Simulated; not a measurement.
`BO[CH2][AlH2]` → `B[CH2][AlH][OH]`  (isomerisation)

Computed with an electronic-structure code on PBE0-D4/def2-TZVP structures; ΔE is electronic, products minus reactants. CBS: MP2 limit from def2 TZ/QZ plus the TZ coupled-cluster correction, frozen cores. DFT in def2-TZVPP. B3LYP here is the variant with VWN-RPA as its local correlation; programs differ in this. HSE06 is defined as in plane-wave codes. One conformer a species, not always the lowest.

| level | ΔE (kJ/mol) | difference from CCSD(T)/CBS |
| --- | --- | --- |
| B97M-V | -150.2 | 9.7 |
| B3LYP-D4 | -147.0 | 12.9 |
| BHLYP-D4 | -149.9 | 10.0 |
| CAM-B3LYP-D4 | -145.8 | 14.1 |
| B2PLYP | -153.6 | 6.3 |
| PBE0 | -153.7 | 6.2 |
| r2SCANh | -162.6 | -2.7 |
| HSE06 | -153.4 | 6.5 |
| BHLYP | -149.0 | 10.9 |
| CCSD(T)/def2-SVP | -125.6 | 34.3 |
| HF/def2-TZVPP | -140.7 | 19.2 |
| MP2/def2-TZVPP | -168.0 | -8.1 |
| CCSD/def2-TZVPP | -154.9 | 5.0 |
| HF/def2-QZVPP | -140.8 | 19.1 |
| HF/CBS(def2) | -140.9 | 19.0 |
| MP2/CBS(def2) | -172.2 | -12.3 |
| CCSD(T)/CBS | -159.9 | 0 |

Largest T1 diagnostic among the species: 0.014.

In def2-TZVPP, CCSD(T) changes the Hartree–Fock value by −15.0 kJ/mol (the triples alone add −0.8 kJ/mol) and MP2 changes it by −27.3 kJ/mol. From PBE to PBE0 (25 % exact exchange), in def2-TZVPP and without D4, ΔE moves by −4.4 kJ/mol. At CCSD(T), def2-SVP lies +34.3 kJ/mol from the extrapolated value and def2-TZVPP +4.2 kJ/mol.

CCSD(T)/CBS has its own doubt, a few kJ/mol and more with outer-core shells, so smaller differences from it don't rank the levels.

Wall-clock times of runs on species here (10 atoms): CCSD(T)/def2-SVP single point (2 runs), 2.9 to 3.5 s each; B3LYP-D4/def2-TZVPP single point (2 runs), 4.3 to 6.5 s each; MP2/def2-QZVPP single point (2 runs), 19 to 24 s each; PBE0-D4/def2-TZVP vibrational analysis (2 runs), 1.9 to 2.4 min each. They ran on 2 threads of Arm Neoverse V2 or Intel Xeon Platinum 8259CL. The hosts were shared, so the times are rough. The program was a development build.
